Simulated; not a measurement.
Pulling on the Si2–O1 bond in H4OSi (SMILES O[SiH3]) (multiplicity 1 held, fragments rigid). Energies count from the point at 1.653 Å.
Geometry at that point (charge 0, multiplicity 1):
```xyz
6

O      1.0387    -0.3347    -0.2562
Si    -0.5088     0.1297     0.0921
H      1.7621     0.0911     0.2094
H     -0.8430    -0.1066     1.5186
H     -1.3792    -0.6922    -0.7709
H     -0.7258     1.5694    -0.1959
```

Restricted levels (R-, RO-) in cc, def2 and unpolarised 6-31G sets keep to the state of the molecule at rest. Unrestricted levels (U-) break spin symmetry where that is lower. Active spaces are followed from a long bond inwards. Curves can end on different states.

Frozen-core correlation.

Codes used: unnamed code (Gaussian orbitals). Values without a source in brackets are computed.

```tsv
level	energy at R = 5.289 Å (eV)
R-HF/cc-pV(D+d)Z	9.660
R-MP2/cc-pV(D+d)Z	4.896
U-CCSD(T)/cc-pV(D+d)Z	4.958
R-CCSDT(Q)/cc-pV(D+d)Z	4.895
CASSCF(4,3)/cc-pV(D+d)Z	4.380
SC-NEVPT2 on CASSCF(4,3)/cc-pV(D+d)Z	?
FIC-NEVPT4(SD) on CASSCF(4,3)/cc-pV(D+d)Z	4.939
FIC-MRCISD on CASSCF(4,3)/cc-pV(D+d)Z	4.891
FIC-MRCISD+Q on CASSCF(4,3)/cc-pV(D+d)Z	4.928
```

### Question
Complete the blanks.

### Answer

- SC-NEVPT2 on CASSCF(4,3)/cc-pV(D+d)Z, energy at R = 5.289 Å (eV): 5.123

Doubts at one or more of the structures used: a restricted determinant that unrestricted orbitals would lower (R-HF/cc-pV(D+d)Z, R-MP2/cc-pV(D+d)Z, R-CCSDT(Q)/cc-pV(D+d)Z); a spin-contaminated determinant (U-CCSD(T)/cc-pV(D+d)Z); other coupled-cluster roots lie near (R-CCSDT(Q)/cc-pV(D+d)Z); T1 above 0.05 (R-CCSDT(Q)/cc-pV(D+d)Z); active orbitals that take no part (CASSCF(4,3)/cc-pV(D+d)Z, SC-NEVPT2 on CASSCF(4,3)/cc-pV(D+d)Z, FIC-NEVPT4(SD) on CASSCF(4,3)/cc-pV(D+d)Z, FIC-MRCISD on CASSCF(4,3)/cc-pV(D+d)Z, FIC-MRCISD+Q on CASSCF(4,3)/cc-pV(D+d)Z).

The program is a first-principles code.
